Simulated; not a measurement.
Reactions of `C=[N][AlH][NH2]`.

Gas-phase electronic energies from the program, PBE0-D4/def2-TZVP geometries. CCSD(T)/CBS is the MP2 limit (def2-TZVPP, def2-QZVPP) plus CCSD(T) − MP2 in def2-TZVPP, frozen cores. This one scheme is used for every species, atoms too. DFT in def2-TZVPP. Open shells (•) are unrestricted, without spin–orbit coupling. Spin–orbit coupling would lower the free atoms: a little for Al, C. Bonds to Br, Se are less sure, by a few kJ/mol each and by 10 to 20 or more in all where they break to atoms, as the def2 sets lack core-valence functions. Scalar relativity is left out up to krypton. Each species was taken in one conformer, which may not be the lowest.

```
                                                                            reaction  r2SCAN-D4 (eV)  PBE0-D4 (eV)  CCSD(T)/CBS(def2) (eV)
                                    `C=[N][AlH][NH2]` + H₂S → `C=[N][AlH][SH]` + NH₃           -0.32         -0.36                   -0.30
                     `C=[N][AlH][NH2]` + `CC=[Se]` → `[NH2][AlH][CH2]C=[Se]` + `C=N`            0.42          0.39                    0.47
                                 `C=[N][AlH][NH2]` + SiH₄ → `C=[N][AlH][SiH3]` + NH₃            0.76          0.65                    0.80
                         `C=[N][AlH][NH2]` + `[SiH3]Br` → `C=[N][AlH][SiH2]Br` + NH₃            0.73          0.62                    0.77
`C=[N][AlH][NH2]` + `[SiH3]CC([SiH3])Cl` → `[NH2][AlH][CH]([SiH3])Cl` + `C=NC[SiH3]`            0.77          0.73                    0.78
                                 `C=[N][AlH][NH2]` + `CC` → `C=[N][AlH][CH2]C` + NH₃            1.06          0.99                    1.05
                                          `C=[N][AlH][NH2]` → Al• + C• + 5 H• + 2 N•           33.00         32.97                   33.11
                                  `C=[N][AlH][NH2]` + HCl → `[NH2][AlH][Cl]` + `C=N`           -1.04         -1.05                   -1.07
                                 `C=[N][AlH][NH2]` + `BO` → `B[O][AlH][NH2]` + `C=N`           -0.69         -0.66                   -0.74
                                              `C=[N][AlH][NH2]` → `N=[CH][AlH][NH2]`            0.84          0.78                    0.78
```

Largest T1 diagnostic: 0.018, for Al•.

Wall times of runs on species here (2 to 14 atoms): PBE0-D4/def2-TZVPP single point (21 runs), 0.2 to 8 s each on 2 to 4 threads, plus one NVIDIA H100 GPU for one of the runs; CCSD(T)/def2-QZVPP single point (8 runs), 0.95 s to 4.8 min each on 2 to 4 threads; MP2/def2-QZVPP single point (13 runs), 4 to 76 s each on 2 to 4 threads, plus one NVIDIA H100 GPU for one of the runs; PBE0-D4/def2-TZVP vibrational analysis (19 runs), 1.5 s to 6.6 min each on 2 to 4 threads. They ran on various AMD EPYC, Arm Neoverse and Intel Xeon processors (where recorded). Some hosts and some GPUs were shared with other jobs. The program was a development build.
